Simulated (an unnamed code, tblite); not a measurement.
Removing and adding an electron: NbCp2(NCO)2 (C12H10N2NbO2). Charge 0, multiplicity 2. Geometry: PBE-D4/def2-SVP. The unnamed code, gas phase; energy differences of separate SCF runs; the oxidised species is a singlet (the triplet lies 1.84 eV higher at PBE0-D4/def2-TZVP); the reduced species is a singlet (the triplet lies 1.12 eV higher at PBE0-D4/def2-TZVP).

| atom | x (Å) | y (Å) | z (Å) |
| --- | --- | --- | --- |
| Nb1 | -0.046 | 0.006 | -0.042 |
| C2 | 0.333 | -0.785 | 2.185 |
| C3 | -0.529 | -1.728 | 1.541 |
| C4 | -1.782 | -1.068 | 1.312 |
| C5 | -1.687 | 0.258 | 1.806 |
| C6 | -0.376 | 0.456 | 2.328 |
| H7 | 1.345 | -0.994 | 2.548 |
| H8 | -0.295 | -2.770 | 1.294 |
| H9 | -2.648 | -1.498 | 0.797 |
| H10 | -2.465 | 1.025 | 1.726 |
| H11 | 0.008 | 1.379 | 2.779 |
| C12 | 2.295 | 0.378 | 0.350 |
| C13 | 1.791 | 1.504 | -0.371 |
| C14 | 1.427 | 1.041 | -1.681 |
| C15 | 1.710 | -0.349 | -1.759 |
| C16 | 2.225 | -0.777 | -0.503 |
| H17 | 2.705 | 0.404 | 1.365 |
| H18 | 1.717 | 2.536 | -0.007 |
| H19 | 0.968 | 1.645 | -2.471 |
| H20 | 1.491 | -0.998 | -2.614 |
| H21 | 2.527 | -1.799 | -0.242 |
| N22 | -0.991 | -1.151 | -1.444 |
| C23 | -1.646 | -1.691 | -2.308 |
| O24 | -2.274 | -2.254 | -3.153 |
| N25 | -1.224 | 1.559 | -0.671 |
| C26 | -1.941 | 2.407 | -1.155 |
| O27 | -2.639 | 3.262 | -1.610 |

In the def2 sets Nb takes a core potential; there is no spin–orbit coupling. The xTB rows come from tblite. LC-ωPBE has ω = 0.4 bohr⁻¹. Single mean-field runs in def2-TZVP are fitted with def2-universal-jkfit. No other spin state of charge 0 was run.

```json
{"level": "GFN1-xTB", "−HOMO (eV)": "–", "vertical IE (eV)": "12.40", "−LUMO (eV)": "–", "vertical EA (eV)": "7.84", "HOMO–LUMO gap (eV)": "–", "IE − EA (eV)": "4.56", "remarks": "–"}
{"level": "GFN2-xTB", "−HOMO (eV)": "–", "vertical IE (eV)": "11.16", "−LUMO (eV)": "–", "vertical EA (eV)": "6.31", "HOMO–LUMO gap (eV)": "–", "IE − EA (eV)": "4.85", "remarks": "–"}
{"level": "PBE-D4/def2-TZVP", "−HOMO (eV)": "3.99", "vertical IE (eV)": "6.23", "−LUMO (eV)": "3.28", "vertical EA (eV)": "1.25", "HOMO–LUMO gap (eV)": "0.71", "IE − EA (eV)": "4.98", "remarks": "HOMO above zero (-1 singlet)"}
{"level": "PBE0-D4/def2-TZVP", "−HOMO (eV)": "5.19", "vertical IE (eV)": "6.51", "−LUMO (eV)": "2.40", "vertical EA (eV)": "1.22", "HOMO–LUMO gap (eV)": "2.79", "IE − EA (eV)": "5.29", "remarks": "HOMO above zero (-1 singlet)"}
{"level": "LC-ωPBE/def2-TZVP", "−HOMO (eV)": "7.85", "vertical IE (eV)": "6.85", "−LUMO (eV)": "0.25", "vertical EA (eV)": "1.21", "HOMO–LUMO gap (eV)": "7.60", "IE − EA (eV)": "5.64", "remarks": "–"}
```

   A HOMO above zero means that the electron is unbound at that level or that self-interaction error raises the level; the energy of removing that electron tells which. HOMO and LUMO are the levels of the spin that leaves or enters (xTB has no such levels and no spin-polarisation term). Other spin states of the ions may lie lower, which would lower the ionisation energy or raise the affinity. Raw xTB energy differences between charge states are shifted by several eV; the methods need an empirical correction for them. Sets without diffuse functions give affinities that are too small.

Wall time of the runs with 27 atoms in the input: PBE-D4/def2-TZVP single point in the unnamed code (3 runs), 6 to 12 s each on one NVIDIA H100 GPU, with 2 threads; PBE0-D4/def2-TZVP single point in the unnamed code (3 runs), 8 to 15 s each on one NVIDIA H100 GPU, with 2 threads; LC-wPBE/def2-TZVP single point in the unnamed code (3 runs), 8.5 to 11 s each on one NVIDIA H100 GPU, with 2 threads. They ran on 2 threads of AMD EPYC 7R13, plus one NVIDIA H100 GPU. Each time covers all that its run computed. The hosts and some GPUs were shared, and the unnamed code was a development build.
